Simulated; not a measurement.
Species: Ag12+. Configuration: [Ar] 3d10 4s1.75 4p5 5s0.25 (fractional occupations, a model configuration). Method: scalar-relativistic Kohn-Sham, PBE, spin-polarised, spherical densities, point nucleus; open shells are filled with parallel spins first (spin-orbit coupling, left out, can overturn this in heavy ions); computed with a radial shooting solver on a logarithmic mesh with Libxc functionals.

Unscreened Slater integrals over Kohn-Sham orbitals (cm^-1). They are taken over the spin-up orbitals. Empty in this configuration: 4d.

\begin{tabular}{lr}
integral & value \\ \hline
F0(5s,5s) & 123990 \\
F0(5s,4p) & 148770 \\
G1(5s,4p) & 14797 \\
F0(5s,4s) & 150180 \\
G0(5s,4s) & 10570 \\
F0(5s,3d) & 168360 \\
G2(5s,3d) & 7403.8 \\
F0(5s,4d) & 146290 \\
G2(5s,4d) & 19594 \\
F0(4p,4p) & 224150 \\
F2(4p,4p) & 118920 \\
F0(4p,4s) & 229440 \\
G1(4p,4s) & 157160 \\
F0(4p,3d) & 286320 \\
F2(4p,3d) & 74695 \\
G1(4p,3d) & 24553 \\
G3(4p,3d) & 24173 \\
F0(4p,4d) & 214870 \\
F2(4p,4d) & 111730 \\
G1(4p,4d) & 141740 \\
G3(4p,4d) & 89441 \\
F0(4s,4s) & 235260 \\
F0(4s,3d) & 297120 \\
G2(4s,3d) & 26294 \\
F0(4s,4d) & 219450 \\
G2(4s,4d) & 109860 \\
F0(3d,3d) & 582790 \\
F2(3d,3d) & 290780 \\
F4(3d,3d) & 185600 \\
F0(3d,4d) & 270380 \\
F2(3d,4d) & 67278 \\
F4(3d,4d) & 32057 \\
G0(3d,4d) & 22704 \\
G2(3d,4d) & 26968 \\
G4(3d,4d) & 20709 \\
F0(4d,4d) & 206940 \\
F2(4d,4d) & 107160 \\
F4(4d,4d) & 72576 \\
\end{tabular}

Derived for the open shells (J is the average intra-shell exchange parameter used in DFT+U). 4p: J = F2/5 = 23780 cm^-1.

The calculation behind this took 0.23 s (wall time) on one thread (processor not recorded).
